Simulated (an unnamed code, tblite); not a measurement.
Cost and result up the ladder for Cu(PMe2H)H (C2H8CuP) (12 atoms). Total charge 0; singlet. Geometry: PBE-D4/def2-SVP.

```xyz
12

Cu    1.548    0.026    1.881
P     0.436    0.343    0.006
C     0.301   -1.122   -1.113
C    -1.315    0.909    0.188
H     0.925    1.326   -0.921
H     1.318   -1.453   -1.404
H    -0.290   -0.902   -2.024
H    -0.179   -1.950   -0.555
H    -1.864    0.167    0.803
H    -1.330    1.876    0.728
H    -1.823    1.024   -0.790
H     2.271   -0.244    3.200
```

The unnamed code on 4 threads of Arm Neoverse V1 on a shared host; xTB runs through tblite. Times are rough, summed over both states, and most runs start from the orbitals of an earlier one. PBE0-D4/def2-TZVP serves as the yardstick here, not as an exact answer. The other state is a doublet.

The xTB rows come from tblite.

Raw xTB energies of ions are shifted by several eV.

```json
{"level": "GFN2-xTB", "functions": "34", "vertical IE (eV)": "12.53", "difference from PBE0-D4/def2-TZVP (eV)": "4.54"}
{"level": "PBE-D4/def2-TZVP (with forces)", "functions": "192", "vertical IE (eV)": "8.16", "difference from PBE0-D4/def2-TZVP (eV)": "0.17"}
{"level": "GFN1-xTB", "functions": "42", "vertical IE (eV)": "13.43", "difference from PBE0-D4/def2-TZVP (eV)": "5.44"}
{"level": "r2SCAN-D4/def2-TZVP", "functions": "192", "vertical IE (eV)": "8.05", "difference from PBE0-D4/def2-TZVP (eV)": "0.06"}
{"level": "PBE0-D4/def2-TZVP", "functions": "192", "vertical IE (eV)": "7.99", "difference from PBE0-D4/def2-TZVP (eV)": "0.00"}
```

(1) Estimate how long each takes.

## Answers

(1) PBE-D4/def2-TZVP (with forces) 6.2 s; PBE0-D4/def2-TZVP 11 s; r2SCAN-D4/def2-TZVP 12 s. On shared hardware such times vary by a factor of up to 3.
